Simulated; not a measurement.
```yaml
crystal:
  periodic: [false, false, false]
  atoms:
    - {symbol: Co, position_ang: [-0.000009, 0.000010, -0.000012]}
    - {symbol: Cl, position_ang: [0.001415, 0.005115, 2.242155]}
    - {symbol: Cl, position_ang: [-0.001576, -0.004987, -2.242189]}
    - {symbol: N, position_ang: [1.960893, 0.060519, -0.003232]}
    - {symbol: C, position_ang: [2.389085, 1.435969, -0.359100]}
    - {symbol: C, position_ang: [1.445756, 2.384934, 0.347446]}
    - {symbol: N, position_ang: [0.067654, 1.960673, -0.002836]}
    - {symbol: H, position_ang: [2.270593, -0.177485, 0.946716]}
    - {symbol: H, position_ang: [2.370091, -0.610221, -0.659950]}
    - {symbol: H, position_ang: [3.438726, 1.620579, -0.079387]}
    - {symbol: H, position_ang: [2.293470, 1.533729, -1.451397]}
    - {symbol: H, position_ang: [1.546589, 2.292390, 1.439734]}
    - {symbol: H, position_ang: [1.633327, 3.433015, 0.063884]}
    - {symbol: H, position_ang: [-0.172197, 2.268484, -0.952933]}
    - {symbol: H, position_ang: [-0.599529, 2.374226, 0.654778]}
    - {symbol: N, position_ang: [-1.960918, -0.060545, -0.000167]}
    - {symbol: C, position_ang: [-2.389594, -1.437653, -0.348948]}
    - {symbol: C, position_ang: [-1.445182, -2.383287, 0.360603]}
    - {symbol: N, position_ang: [-0.067627, -1.960664, 0.006232]}
    - {symbol: H, position_ang: [-2.269335, 0.181898, 0.949077]}
    - {symbol: H, position_ang: [-2.371028, 0.607090, -0.659474]}
    - {symbol: H, position_ang: [-3.438801, -1.620993, -0.066781]}
    - {symbol: H, position_ang: [-2.295663, -1.540550, -1.440924]}
    - {symbol: H, position_ang: [-1.544314, -2.285589, 1.452594]}
    - {symbol: H, position_ang: [-1.633176, -3.432693, 0.082264]}
    - {symbol: H, position_ang: [0.170750, -2.272753, -0.942841]}
    - {symbol: H, position_ang: [0.600599, -2.371222, 0.664659]}
basis:
  gaussian: {orbitals: def2-SVP}
total_charge: 2
magnetization: {spin_polarized: true, initial_magnetization: 1}
hamiltonian: {xc: {name: B3LYP5}}
scf: {lower_state_search: light}
output: {forces: true}
```

```sh
$ dft run in.yaml --threads 2 --pin off --events-out ev --progress --plain --max-ram 22528MiB --backend cuda --devices 0, --max-vram 18GiB
```

It prints (some lines left out):

```
Functional definition: B3LYP5
2648 factors; integrals over basis functions are off by at most 1.5e-3 eV
mean field evaluation 1: about -72867.3471 eV, gradient 1.7e2 eV
mean field evaluation 2: about -71707.6957 eV, gradient 4.8e2 eV
mean field evaluation 4: about -72990.6082 eV, gradient 3.9e1 eV
mean field evaluation 8: about -72996.1328 eV, gradient 1.5e0 eV
mean field evaluation 16: about -72996.7278 eV, gradient 1.1e-1 eV
mean field evaluation 32: about -72997.3100 eV, gradient 8.1e-2 eV
mean field evaluation 64: about -72996.9158 eV, gradient 7.0e0 eV
mean field -72997.35753460 eV, -2682.6034100106 hartree, gradient 7.0e-6 eV, S^2 0.776668; 6 other end points of the search recorded, 0 dependent functions left out
reference -72997.35788487 eV, -2682.6034228826 hartree; 64, 63 occupied and 195, 196 virtual orbitals, 2648 factors
Total energy: -72997.35788487 eV, -2682.6034228826 hartree
Atom 0 at    -0.000009     0.000010    -0.000012 Å, force    -0.000089    -0.000122    -0.000083 eV/Å
Atom 1 at     0.001415     0.005115     2.242155 Å, force     0.000156    -0.000736    -0.423178 eV/Å
Atom 2 at    -0.001576    -0.004987    -2.242189 Å, force     0.000090     0.000614     0.423369 eV/Å
Atom 3 at     1.960893     0.060519    -0.003232 Å, force     0.316819     0.045155     0.070916 eV/Å
Atom 4 at     2.389085     1.435969    -0.359100 Å, force     0.098749     0.356771    -0.203743 eV/Å
Atom 5 at     1.445756     2.384934     0.347446 Å, force     0.357990     0.098043     0.202563 eV/Å
Atom 6 at     0.067654     1.960673    -0.002836 Å, force     0.046003     0.316884    -0.071633 eV/Å
Atom 7 at     2.270593    -0.177485     0.946716 Å, force     0.096524    -0.068909    -0.014869 eV/Å
Atom 8 at     2.370091    -0.610221    -0.659950 Å, force     0.080286    -0.124147     0.007147 eV/Å
Atom 9 at     3.438726     1.620579    -0.079387 Å, force     0.010578    -0.071395     0.002337 eV/Å
Atom 10 at     2.293470     1.533729    -1.451397 Å, force     0.119362     0.027153     0.017516 eV/Å
Atom 11 at     1.546589     2.292390     1.439734 Å, force     0.027367     0.119011    -0.018093 eV/Å
Atom 12 at     1.633327     3.433015     0.063884 Å, force    -0.071426     0.010887    -0.002146 eV/Å
Atom 13 at    -0.172197     2.268484    -0.952933 Å, force    -0.068617     0.096567     0.014802 eV/Å
Atom 14 at    -0.599529     2.374226     0.654778 Å, force    -0.123846     0.080758    -0.007015 eV/Å
Atom 15 at    -1.960918    -0.060545    -0.000167 Å, force    -0.316934    -0.044760     0.071311 eV/Å
Atom 16 at    -2.389594    -1.437653    -0.348948 Å, force    -0.099181    -0.358021    -0.202210 eV/Å
Atom 17 at    -1.445182    -2.383287     0.360603 Å, force    -0.357429    -0.097322     0.203447 eV/Å
Atom 18 at    -0.067627    -1.960664     0.006232 Å, force    -0.046173    -0.316593    -0.070626 eV/Å
Atom 19 at    -2.269335     0.181898     0.949077 Å, force    -0.096309     0.069015    -0.015176 eV/Å
Atom 20 at    -2.371028     0.607090    -0.659474 Å, force    -0.080358     0.124201     0.006686 eV/Å
Atom 21 at    -3.438801    -1.620993    -0.066781 Å, force    -0.010600     0.071495     0.002029 eV/Å
Atom 22 at    -2.295663    -1.540550    -1.440924 Å, force    -0.119160    -0.026938     0.017903 eV/Å
Atom 23 at    -1.544314    -2.285589     1.452594 Å, force    -0.027587    -0.119236    -0.017450 eV/Å
Atom 24 at    -1.633176    -3.432693     0.082264 Å, force     0.071426    -0.010850    -0.002217 eV/Å
Atom 25 at     0.170750    -2.272753    -0.942841 Å, force     0.068530    -0.096689     0.015147 eV/Å
Atom 26 at     0.600599    -2.371222     0.664659 Å, force     0.123830    -0.080834    -0.006737 eV/Å
Dipole moment:     0.000063    -0.000037     0.000015 e Å
```

It took 24 s on 2 threads of AMD EPYC 7R13 on a shared host and a share (18 GiB) of an NVIDIA H100 80GB HBM3, peak host memory 1.1 GiB.

The dipole of an ion depends on the origin.
